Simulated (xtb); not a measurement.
rhenium atom (Re), sextet (GFN-xTB shapes and energies of metal compounds can be far from the true ones).

Here is a job for xtb.
```
$ xtb mol.xyz --gfn 2 --uhf 5 --etemp 1000 --json

# file mol.xyz
1

Re     0.00000000     0.00000000     0.00000000
```

### Question
Estimate the total energy (a free energy at this electronic temperature) that GFN2-xTB (xtb) returns for this input.

### Answer
-3.001641 Ha
